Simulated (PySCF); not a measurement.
H$_{2}$Ga, charge +2, quartet, geometry from GFN2-xTB of the parent state (such geometries of metal compounds can be far from the true shape) (a state made from the parent by changing its charge; the spin is typed, not shown lowest).

PySCF was given this input:
```python
from pyscf import gto, scf, dft

mol = gto.Mole()
mol.atom = '''
    Ga    0.000000    0.000000    0.000000
    H    -0.000000   -0.000000   -1.563554
    H     0.000000    0.000000    1.563554
'''
mol.basis = 'def2-tzvp'
mol.charge = 2
mol.spin = 3
mol.verbose = 4
mol.build()

mf = dft.ROKS(mol)
mf.xc = 'b3lyp'
mf.kernel()
```

Task: Give the number of basis functions at the level B3LYP/def2-TZVP.

Result: 60

Task: What is the computed Mulliken (on the basis functions themselves) charges in atom order (B3LYP/def2-TZVP)?

Result: Ga1 0.99, H2 0.50, H3 0.50

Task: What nuclear repulsion energy does B3LYP/def2-TZVP give?

Result: 21.1528 Eh

Task: Predict the total energy from B3LYP/def2-TZVP.

Result: -52375.0010 eV

These values belong to the state on which the SCF converged, which isn't shown to be the lowest.
